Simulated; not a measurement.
Gas-phase electronic energies from the program, PBE0-D4/def2-TZVP geometries. CCSD(T)/CBS is the MP2 limit (def2-TZVPP, def2-QZVPP) plus CCSD(T) − MP2 in def2-TZVPP, frozen cores. This one scheme is used for every species. DFT in def2-TZVPP. B3LYP here is the variant with VWN-RPA as its local correlation; programs differ in this. Each species was taken in one conformer, which may not be the lowest.

Consider the redistribution: `OB([SiH3])C(F)Cl` + `F[SiH3]` → `OB[SiH3]` + `F[SiH2]C(F)Cl`.

Problem. Is it downhill or uphill in electronic energy at CCSD(T)/CBS, and by how much? (Estimate.)

Solution. The program gave: Uphill: ΔE = +5.2 kcal/mol.

Problem. What do these levels give: PBE0-D4, B3LYP-D4, B2PLYP, PBE, r2SCAN, B3LYP, MP2/def2-TZVPP, SCS-MP2/def2-TZVPP, CCSD/def2-TZVPP, HF/def2-QZVPP, MP2/def2-QZVPP, CCSD/CBS(def2)? (An estimate is asked.)

Solution. Computed: PBE0-D4 5.6, B3LYP-D4 5.5, B2PLYP 5.1, PBE 4.8, r2SCAN 5.5, B3LYP 4.6, MP2/def2-TZVPP 5.9, SCS-MP2/def2-TZVPP 5.6, CCSD/def2-TZVPP 5.6, HF/def2-QZVPP 4.9, MP2/def2-QZVPP 5.5, CCSD/CBS(def2) 4.9 kcal/mol.

Largest T1 diagnostic among the species: 0.014.

In def2-TZVPP, CCSD(T) changes the Hartree–Fock value by +0.8 kcal/mol (the triples alone add +0.3 kcal/mol) and MP2 changes it by +0.9 kcal/mol. The D4 term adds +0.9 kcal/mol with B3LYP and +0.5 kcal/mol with PBE0; it sums over pairs of atoms, weighted by their polarisabilities, and B3LYP, whose exchange is more repulsive, gets the larger term.

Wall times of runs on species here (5 to 11 atoms): PBE0-D4/def2-TZVPP single point (4 runs), 0.55 to 4.1 s each on 2 to 4 threads; CCSD(T)/def2-QZVPP single point, 13 s on 2 threads; PBE0-D4/def2-TZVP relaxation (4 runs), 2.8 to 48 s each on 2 to 4 threads; CCSD(T)/def2-TZVPP single point (4 runs), 1.4 s to 4.5 min each on 2 to 4 threads. They ran on Arm Neoverse V1 or Arm Neoverse V2 (where recorded). Some hosts were shared with other jobs. The program was a development build.
